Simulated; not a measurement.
The numbers below are computed, except where a source is named.
Task: Rn3+, configuration [Hg] 6p3 (the NIST ground configuration). Code: a radial shooting solver on a logarithmic mesh with Libxc functionals. Model: scalar-relativistic Kohn-Sham, SCAN, spin-polarised, spherical densities, finite nucleus; open shells are filled with parallel spins first (spin-orbit coupling, left out, can overturn this in heavy ions); meta-GGA in the generalised Kohn-Sham scheme; Fermi nuclear charge, rms radius 5.6915 fm. Some entries of the table are withheld. Estimate them.

orbital,occ.,eigenvalue (hartree),r(max) (bohr)
1s up,1,-3627.030,0.009125
1s down,1,-3627.027,0.009125
2s up,1,-662.6427,0.05338
2s down,1,-662.6409,0.05338
2p up,3,-562.0936,0.04490
2p down,3,-562.0907,0.04490
3s up,1,-163.9248,0.1506
3s down,1,-163.9226,0.1506
3p up,3,-135.3521,0.1517
3p down,3,-135.3495,0.1517
3d up,5,-107.8659,0.1240
3d down,5,-107.8630,0.1240
4s up,1,-40.23438,0.3375
4s down,1,-40.23145,0.3375
4p up,3,-30.83907,0.3574
4p down,3,-30.83651,0.3574
4d up,5,-20.46271,0.3620
4d down,5,-20.45891,0.3621
4f up,7,-9.19811,0.3212
4f down,7,-9.19250,0.3212
5s up,1,-8.67840,0.7201
5s down,1,-8.67728,0.7202
5p down,3,-5.94274,0.8019
5p up,3,-5.93949,0.8005
5d up,5,-2.87746,(1)
5d down,5,-2.86475,(2)
6s up,1,(3),1.632
6s down,1,(4),1.609
6p up,3,-1.33303,(5)

Result: 
(1) 5d up r(max) (bohr): 0.9302
(2) 5d down r(max) (bohr): 0.9305
(3) 6s up eigenvalue (hartree): -1.94053
(4) 6s down eigenvalue (hartree): -1.82863
(5) 6p up r(max) (bohr): 1.933

Cost: the run behind this needed 0.47 s (wall time) on one thread (processor not recorded).
